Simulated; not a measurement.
Reactions of C$_{2}$H$_{8}$AlFSi (`CC[SiH](F)[AlH2]`).

Computed with an electronic-structure code on PBE0-D4/def2-TZVP structures; ΔE is electronic, products minus reactants. CCSD(T)/CBS adds triple-zeta CCSD(T) − MP2 to the extrapolated MP2 energy (def2 sets, frozen cores). This one scheme is used for every species, atoms too. Functionals use def2-TZVPP. Open shells (•) are unrestricted, without spin–orbit coupling. Spin–orbit coupling would lower the free atoms: a little for Al, C, F, Si. For Br outer-core shells are correlated without core-valence functions, so the limit isn't a true one: a few kJ/mol of doubt a bond, and 10 to 20 or more in all where bonds break to atoms. Scalar relativity is left out up to krypton. One conformer a species, not always the lowest. Close contacts that the SMILES don't draw, and that count in the energies: S···Al 2.53 Å in `F[SiH]([AlH2])S`.

```
                                             reaction  PBE0-D4 (kJ/mol)
     `CC[SiH](F)[AlH2]` + H₂ → `F[SiH2][AlH2]` + `CC`               -24
  `CC[SiH](F)[AlH2]` + H₂O → `CC[SiH](O)F` + `[AlH3]`              -110
     `CC[SiH](F)[AlH2]` → `[CH3][Al]([F])[CH2][SiH3]`              -134
  `CC[SiH](F)[AlH2]` + H₂O → `O[SiH](F)[AlH2]` + `CC`              -105
`CC[SiH](F)[AlH2]` + `BO` → `OB[SiH](F)[AlH2]` + `CC`                 8
         `CC[SiH](F)[AlH2]` → `[F][AlH2]` + `CC[SiH]`               187
 `CC[SiH](F)[AlH2]` + HBr → `CC[SiH](F)Br` + `[AlH3]`              -109
  `CC[SiH](F)[AlH2]` + H₂S → `F[SiH]([AlH2])S` + `CC`               -87
    `CC[SiH](F)[AlH2]` → Al• + 2 C• + F• + 8 H• + Si•              4485
     `CC[SiH](F)[AlH2]` + H₂ → `CC[SiH2][AlH2]` + H–F                96
```

(1) Give the CCSD(T)/CBS values in the same order. (Estimate.)

Largest T1 diagnostic: 0.018, for Al•.

Results:

(1) The program gave: -23, -123, -144, -109, 16, 167, -119, -77, 4513, 103 kJ/mol.

Wall-clock times of runs on species here (2 to 13 atoms): PBE0-D4/def2-TZVPP single point (19 runs), 0.05 to 6.5 s each; PBE0-D4/def2-TZVP vibrational analysis (15 runs), 0.15 s to 2.9 min each. They ran on 2 to 4 threads of various AMD EPYC and Arm Neoverse processors (where recorded). Some hosts were shared, and the program was a development build.
